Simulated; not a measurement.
Reactions of C₂H₇BOS (`CCOBS`).

Isolated molecules relaxed with PBE0-D4/def2-TZVP; ΔE leaves out vibrations. CBS: MP2 limit from def2 TZ/QZ plus the TZ coupled-cluster correction, frozen cores. This one scheme is used for every species. Each species was taken in one conformer, which may not be the lowest.

```csv
reaction,HF/CBS(def2) (kcal/mol)
`CCOBS` + HCl → `SBCl` + ethanol,12.2
`CCOBS` + `N[SiH3]` → `[SiH3]NBS` + ethanol,4.8
`CCOBS` + `OC1=C[SiH]1Cl` → `CCOBCl` + `OC1=C[SiH]1S`,4.1
`CCOBS` + H₂ → `BS` + ethanol,22.3
`CCOBS` + `OCF` → `CCOCF` + `OBS`,-1.4
```

(1) Give the CCSD(T)/CBS values in the same order. (Estimate.)

Largest T1 diagnostic: 0.015, for `BS`.

Answers

(1) Computed: 10.9, 3.4, 3.6, 25.6, -1.7 kcal/mol.

Wall times of runs on species here: PBE0-D4/def2-TZVP vibrational analysis (12 runs), 0.15 s to 3.2 min each. They ran on 2 to 4 threads of various AMD EPYC, Arm Neoverse and Intel Xeon processors (where recorded). Some shared hosts; development build.
